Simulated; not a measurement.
Reactions of BH$_{3}$O$_{2}$ (`OBO`).

Isolated molecules relaxed with PBE0-D4/def2-TZVP; ΔE leaves out vibrations. CCSD(T)/CBS is the MP2 limit (def2-TZVPP, def2-QZVPP) plus CCSD(T) − MP2 in def2-TZVPP, frozen cores. This one scheme is used for every species. Functionals use def2-TZVPP. B3LYP here is the variant with VWN-RPA as its local correlation; programs differ in this. For Ga, Ge outer-core shells are correlated without core-valence functions, which leaves a few kJ/mol of doubt a bond. Scalar relativity is left out up to krypton. Each species was taken in one conformer, which may not be the lowest.

| reaction | B3LYP-D4 (kcal/mol) | PBE-D4 (kcal/mol) | CCSD(T)/CBS(def2) (kcal/mol) |
| --- | --- | --- | --- |
| `OBO` + `N[SiH](Cl)[GeH2][F]` → `N[SiH](Cl)BO` + `[OH][GeH2][F]` | 31.3 | 31.4 | 30.0 |
| `OBO` + `C=C[SiH2]O[SiH3]` → `OB(O)O[SiH3]` + `C=C[SiH3]` | -3.0 | -4.3 | -3.0 |
| `OBO` + `[F][AlH][GeH3]` → `O[BH][AlH][F]` + `[OH][GeH3]` | 44.8 | 45.3 | 44.6 |
| `OBO` + CH₃OH → `COBO` + H₂O | -0.8 | -0.6 | -1.4 |
| `OBO` + `[SiH3][AlH][CH2]CCl` → `OBCCCl` + `[OH][AlH][SiH3]` | -3.3 | -1.9 | -4.0 |
| `OBO` + `N=C(N)BF` → `N=C(N)BO` + `OBF` | -2.1 | -1.8 | -2.1 |
| `OBO` + `CCS[SiH2]C` → `C[SiH2]SB(O)O` + `CC` | -26.5 | -26.5 | -26.3 |
| `OBO` + `[AlH2][CH2][SiH3]` → `OB[CH2][AlH2]` + `O[SiH3]` | 8.6 | 9.6 | 8.3 |
| `OBO` + `CC=N` → `CC(=N)BO` + H₂O | 32.4 | 31.1 | 30.6 |
| `OBO` + `[OH][GaH][GeH3]` → `O[BH][GaH][GeH3]` + `OO` | 134.0 | 128.5 | 137.3 |

Largest T1 diagnostic: 0.014, for `N=C(N)BF`.

Wall times of runs on species here (3 to 15 atoms): PBE-D4/def2-TZVPP single point (30 runs), 0.25 to 3.8 s each on 2 to 4 threads, plus one NVIDIA H100 GPU for 2 of the runs; PBE0-D4/def2-TZVP vibrational analysis (21 runs), 0.8 s to 3.6 min each on 2 to 4 threads. They ran on various AMD EPYC, Arm Neoverse and Intel Xeon processors (where recorded). Some hosts and some GPUs were shared with other jobs. The program was a development build.
